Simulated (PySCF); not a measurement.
A series of substituents X on one scaffold: NC-X. All species are isolated molecules in the gas phase. One relaxed conformer stands for each flexible species; it need not be the lowest. Strings in code marks are SMILES.

Level of theory: PBE-D3(BJ)/def2-TZVP // B3LYP-D3(BJ)/def2-TZVP run with PySCF 2.14.0. All candidates: neutral, multiplicity 1. Delta-SCF ions had no search for a lower state. 

```yaml
HOMO–LUMO gap: 4.04 eV
vertical ionisation energy (Delta-SCF): 12.08 eV
dipole_moment: 2.57 D
```

Name which member has these values.
A. `CC#CC#N`
B. `CC(=O)C#N`
C. `BC#N`
D. `N#CC1CC1`

C, `BC#N`. The others give `CC(=O)C#N`: 3.50 eV, 10.83 eV, 3.42 D; `N#CC1CC1`: 6.76 eV, 10.54 eV, 4.30 D; `CC#CC#N`: 5.13 eV, 10.42 eV, 5.30 D
